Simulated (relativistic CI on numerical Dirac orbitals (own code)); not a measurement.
# Energy levels of Md50+

Method of calculation: Dirac-Coulomb-Breit CI, KLI orbitals optimised for each configuration, a model potential for QED, unscaled Slater integrals (own radial code, finite nucleus).

Configuration list (outside the closed core [Ar] 3d10 4p6 4d10): 4s²4f⁵, 4s²4f⁴5s, 4s²4f⁴5p, 4s²4f³5s², 4s4f⁶, 4s²4f³5s5p, 4s²4f³5p², 4s²4f⁴6s. Levels of other configurations are missing.

| No. | Configuration | Term | J | E (cm⁻¹) | % | Next component (%) | jj configuration (%) |
| --- | --- | --- | --- | --- | --- | --- | --- |
| 41 | 4s²4f⁵ | ⁴D° | 7/2 | 453677 | 24 | 21 ⁴F° | 4f5/2^3 4f7/2^2 (84) |
| 42 | 4s²4f⁵ | ⁴G° | 5/2 | 456887 | 40 | 24 ⁶P° | 4f5/2^3 4f7/2^2 (93) |
| 43 | 4s²4f⁵ | ²H° | 11/2 | 460899 | 38 | 21 ²I° | 4f5/2^3 4f7/2^2 (93) |
| 44 | 4s²4f⁵ | ²D° | 3/2 | 467852 | 27 | 18 ⁴F° | 4f5/2^3 4f7/2^2 (95) |
| 45 | 4s²4f⁵ | ⁴H° | 7/2 | 467903 | 31 | 25 ²G° | 4f5/2^3 4f7/2^2 (92) |
| 46 | 4s²4f⁵ | ²H° | 11/2 | 476074 | 34 | 24 ⁴H° | 4f5/2^3 4f7/2^2 (92) |
| 47 | 4s²4f⁵ | ²G° | 9/2 | 477590 | 24 | 24 ⁴F° | 4f5/2^3 4f7/2^2 (86) |
| 48 | 4s²4f⁵ | ²D° | 5/2 | 481118 | 35 | 29 ⁴F° | 4f5/2^3 4f7/2^2 (95) |
| 49 | 4s²4f⁵ | ⁴G° | 7/2 | 481494 | 29 | 23 ²F° | 4f5/2^3 4f7/2^2 (87) |
| 50 | 4s²4f⁵ | ²I° | 13/2 | 483702 | 30 | 23 ²K° | 4f5/2^3 4f7/2^2 (93) |
| 51 | 4s²4f⁵ | ⁴P° | 1/2 | 512944 | 51 | 35 ⁴D° | 4f5/2^3 4f7/2^2 (96) |
| 52 | 4s²4f⁵ | ⁴D° | 3/2 | 514318 | 32 | 25 ⁴F° | 4f5/2^3 4f7/2^2 (82) |
| 53 | 4s²4f⁵ | ²H° | 9/2 | 518963 | 20 | 19 ⁴G° | 4f5/2^3 4f7/2^2 (82) |
| 54 | 4s²4f⁵ | ⁶H° | 13/2 | 523074 | 22 | 18 ⁴I° | 4f5/2^3 4f7/2^2 (64) |
| 55 | 4s²4f⁵ | ⁶P° | 7/2 | 525366 | 36 | 21 ²G° | 4f5/2^3 4f7/2^2 (73) |
| 56 | 4s²4f⁵ | ⁴I° | 11/2 | 532830 | 24 | 18 ²H° | 4f5/2^2 4f7/2^3 (59) |
| 57 | 4s²4f⁵ | ⁶H° | 15/2 | 539240 | 37 | 22 ⁴M° | 4f5/2^2 4f7/2^3 (88) |
| 58 | 4s²4f⁵ | ⁴K° | 17/2 | 539957 | 47 | 27 ²L° | 4f5/2^3 4f7/2^2 (72) |
| 59 | 4s²4f⁵ | ²H° | 9/2 | 556595 | 27 | 24 ²G° | 4f5/2^3 4f7/2^2 (78) |
| 60 | 4s²4f⁵ | ²K° | 13/2 | 556746 | 20 | 19 ⁶H° | 4f5/2^2 4f7/2^3 (59) |
| 61 | 4s²4f⁵ | ⁴H° | 11/2 | 558158 | 20 | 19 ⁴I° | 4f5/2^3 4f7/2^2 (51) |
| 62 | 4s²4f⁵ | ⁴G° | 5/2 | 562832 | 33 | 33 ⁴F° | 4f5/2^2 4f7/2^3 (90) |
| 63 | 4s²4f⁵ | ⁴H° | 7/2 | 565181 | 29 | 26 ⁶F° | 4f5/2^2 4f7/2^3 (87) |
| 64 | 4s²4f⁵ | ⁴K° | 15/2 | 568560 | 35 | 23 ²K° | 4f5/2^3 4f7/2^2 (50) |
| 65 | 4s²4f⁵ | ⁴M° | 19/2 | 572412 | 61 | 25 ²M° | 4f5/2^2 4f7/2^3 (97) |
| 66 | 4s²4f⁵ | ⁴K° | 17/2 | 574080 | 36 | 26 ⁴M° | 4f5/2^2 4f7/2^3 (80) |
| 67 | 4s²4f⁵ | ⁴G° | 9/2 | 574335 | 24 | 19 ⁴H° | 4f5/2^2 4f7/2^3 (76) |
| 68 | 4s²4f⁵ | ⁴D° | 7/2 | 582216 | 26 | 23 ⁴F° | 4f5/2^3 4f7/2^2 (59) |
| 69 | 4s²4f⁵ | ⁴D° | 5/2 | 583467 | 32 | 16 ⁴F° | 4f5/2^3 4f7/2^2 (68) |
| 70 | 4s²4f⁵ | ⁴D° | 3/2 | 584620 | 32 | 19 ⁶F° | 4f5/2^2 4f7/2^3 (79) |

Energies count from the lowest computed level; ° marks odd parity. Filled j subshells are mostly left out of the jj labels.

The mean weight of the leading LS term, summed over parents, in these 30 levels is 32 %, and that of the leading jj configuration (from the same eigenvectors) 80 %, so jj coupling describes them better and the LS labels are nominal.

At this charge energies of transitions that change n are usually good to better than 1 %, and those within a shell (Δn = 0) to a few per cent.

LS names give the leading component of a level, which can be under half, so a name can repeat, a term be missing and a line seem to break the LS rules.

Time and hardware: the calculation behind this needed 1.9 s (wall time) on one thread (processor not recorded).
